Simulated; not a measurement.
Coupled-cluster diagnostics for the cluster Si5Mo2⁺.

Geometry of the doublet (r2SCAN-D4/def2-SVP):

Cartesian coordinates in Å:
```
Mo 0.475 -1.211 -1.225
Mo -1.660 -0.818 -1.321
Si -0.984 -0.938 0.994
Si 1.434 -0.185 0.834
Si 1.413 1.025 -1.407
Si -0.094 0.944 2.253
Si -0.583 1.182 -0.128
```

In the def2 sets Mo takes a core potential; there is no spin–orbit coupling. Correlated methods freeze 25 core orbitals; core or outer-core shells of Mo are correlated, in sets that lack core-valence functions. In CCSD on the charge 1 doublet the largest single amplitude is 0.16, so its Hartree–Fock determinant may place the open shell otherwise than the density functionals do. No other spin state of charge 1 was run. The structure comes from a short search, and lower isomers may exist.

Task: Estimate the CCSD(T) correlation energy, the shares of MP2 and (T), T1 and the reference's ⟨S²⟩ for: charge 1, doublet, own geometry in def2-SVP; and the rough time on 4 threads of Arm Neoverse V2 on a shared host.

Result: 
```
                          state     basis  correlation (eV)  MP2 share (%)  (T) share (%)     T1  ⟨S²⟩ (pure)  wall time                                          remarks
charge 1, doublet, own geometry  def2-SVP           -33.877           90.8            8.2  0.091  4.15 (0.75)    4.1 min  large T1 (0.091), spin-contaminated (⟨S²⟩ 4.15)
```
Customary marks for T1 are 0.02 (closed shells), 0.045 (open shells) and about 0.05 (3d metals). T1 exceeds 0.02 in 1 of 1 rows and 0.045 in 1; the higher it lies, the less the single-reference result can be trusted.
